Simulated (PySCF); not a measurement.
C₂H₄N₃, SMILES c1nc[nH+][nH]1, charge +1. Atoms are numbered in the order given.

```xyz
9

C      0.0000    -1.0526    -0.4322
N      0.0000     0.0000    -1.2350
C      0.0000     1.0526    -0.4322
N      0.0000     0.6693     0.8488
N      0.0000    -0.6693     0.8488
H      0.0000    -2.1020    -0.7339
H      0.0000     2.1020    -0.7339
H      0.0000     1.2192     1.7082
H      0.0000    -1.2192     1.7082
```
Charge +1, spin multiplicity 1.

The structure is a stationary point at PBE0-D3(BJ)/def2-SVP. The isomer is the one that the SMILES or the coordinates give; other isomers of the formula were not compared.

The numbers are results of PBE/def2-TZVP in PySCF, not measurements.

Atomic charges (e):

```csv
atom,IAO,Mulliken,meta-Löwdin
C1,0.12,0.10,[?]
N2,-0.23,-0.15,[?]
C3,0.12,0.10,[?]
N4,-0.09,-0.05,-0.04
N5,-0.09,-0.05,-0.04
H6,0.23,0.22,[?]
H7,0.23,0.22,[?]
H8,0.35,0.31,0.32
H9,0.35,0.31,0.32
```

Fill in the missing entries. (An estimate is asked for; the answer gives what the named calculation found.)


- C1, meta-Löwdin: 0.12
- N2, meta-Löwdin: -0.19
- C3, meta-Löwdin: 0.12
- H6, meta-Löwdin: 0.20
- H7, meta-Löwdin: 0.20

Computed Mayer and Wiberg (Löwdin basis) orders of the bonds:
| bond | Mayer | Wiberg |
|---|---|---|
| C1–N2 | 1.50 | 1.80 |
| N2–C3 | 1.50 | 1.80 |
| C3–N4 | 1.34 | 1.66 |
| C1–N5 | 1.34 | 1.66 |
| N4–N5 | 1.09 | 1.40 |
| C1–H6 | 0.92 | 0.85 |
| C3–H7 | 0.92 | 0.85 |
| N4–H8 | 0.87 | 0.86 |
| N5–H9 | 0.87 | 0.86 |
